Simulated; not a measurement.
At+, configuration [Hg] 6p4.

Calculated with a radial shooting solver on a logarithmic mesh with Libxc functionals: scalar-relativistic Kohn-Sham, PBE, spin-polarised, spherical densities, finite nucleus; open shells are filled with parallel spins first (spin-orbit coupling, left out, can overturn this in heavy ions); Fermi nuclear charge, rms radius 5.5391 fm.

Energy parts (eV):
part                       energy
total                  -622040.77
kinetic                 710133.95
electron-nucleus      -1557473.81
Hartree                 236476.94
exchange-correlation    -11177.86

Orbitals (lengths in bohr, moments of r in powers of bohr; r(90%) holds 90 % of the orbital's charge):
orbital  occ.  eigenvalue (eV)       <r^4>  r(90%)
1s up       1        -95866.15   2.954e-07  0.0281
1s down     1        -95866.11   2.954e-07  0.0281
2s up       1        -17388.69  0.00004198   0.100
2s down     1        -17388.68  0.00004198   0.100
2p up       3        -14796.94  0.00003569  0.0961
2p down     3        -14796.91  0.00003569  0.0961
3s up       1        -4249.593    0.001496   0.243
3s down     1        -4249.570    0.001496   0.243
3p up       3        -3513.868    0.001698   0.252
3p down     3        -3513.841    0.001698   0.252
3d up       5        -2796.068    0.001304   0.237
3d down     5        -2796.044    0.001304   0.237
4s up       1        -1007.706     0.03185   0.520
4s down     1        -1007.667     0.03184   0.520
4p up       3        -766.6400     0.04308   0.562
4p down     3        -766.5983     0.04308   0.562
4d up       5        -497.7033     0.05655   0.603
4d down     5        -497.6564     0.05653   0.603
4f up       7        -203.4989     0.08088   0.657
4f down     7        -203.4462     0.08084   0.657
5s up       1        -195.3299      0.6897    1.12
5s down     1        -195.2167      0.6893    1.12
5p up       3        -125.8224       1.189    1.28
5p down     3        -125.7127       1.184    1.28
5d up       5         -48.6439       3.399    1.67
5d down     5         -48.3954       3.302    1.66
6s up       1         -28.3483       25.73    2.77
6s down     1         -27.1457       25.37    2.76
6p up       3         -15.0527       73.05    3.61
6p down     1         -13.6826       78.32    3.67

The highest occupied level is 6p down at -13.683 eV. The electron density at the nucleus is 3.807e+06 e/bohr^3 (large components only). Spin moment in Bohr magnetons: 2.

Run on one thread of a shared host, so times are rough (Arm Neoverse V2): 0.28 s of CPU time, 0.28 s wall, 15 iterations on 2360 mesh points.
